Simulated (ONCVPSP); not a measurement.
## LDA (Perdew-Wang 92) ONCV dataset for Yb, scalar-relativistic all-electron reference.

| Property | Result |
| --- | --- |
| Element | ytterbium (Yb) |
| Generator | ONCVPSP 4.0.1 |
| Type | optimised norm-conserving Vanderbilt (ONCV) |
| Functional | LDA (Perdew-Wang 92) |
| Relativity | scalar-relativistic |
| Frozen core | [Kr] 4d10 4f14 |
| Valence charge | 10 |
| Reference configuration | 5s2 5p6 6s1 (charge +1) |
| Partial waves | 5s+6s: rc 0.55 bohr, ncon 4, nbas 9, qcut 21.1 1/bohr, 2 projectors; 5p: rc 2.40 bohr, ncon 3, nbas 6, qcut 4.9 1/bohr, 2 projectors, debl 3.2 Ha; d scattering state at 0.02 Ha: rc 1.85 bohr, ncon 5, nbas 9, qcut 5.3 1/bohr, 2 projectors, debl 1.2 Ha |
| Local potential | polynomial inside 0.55 bohr (lpopt 5, dvloc0 -1 Ha) |
| Core correction | Teter function, fcfact 4, rcfact 1.55 |

All-electron outer shells of the reference configuration (LDA (PZ), scalar-relativistic, ld1.x):

```tsv
shell	level (eV)	outermost node (bohr)	outermost maximum (bohr)
5p	-34.46	0.62	1.24
4f	-10.06	–	0.49
6s	-9.56	1.46	3.05
```

(1) Does this generation succeed?

## Answers

(1) No. ONCVPSP 4.0.1 stopped with "optimize: ERROR ps0norm > uunorm, code will stop": the continuity conditions at rc already need more norm inside rc than the all-electron wave has, so norm conservation cannot be met. The 5s radius of 0.55 bohr lies inside the outermost node of the all-electron wave at 0.58 bohr. It happened in the s channel.

The ONCVPSP run behind this lasted 0.4 s of wall time on one thread (processor not recorded).
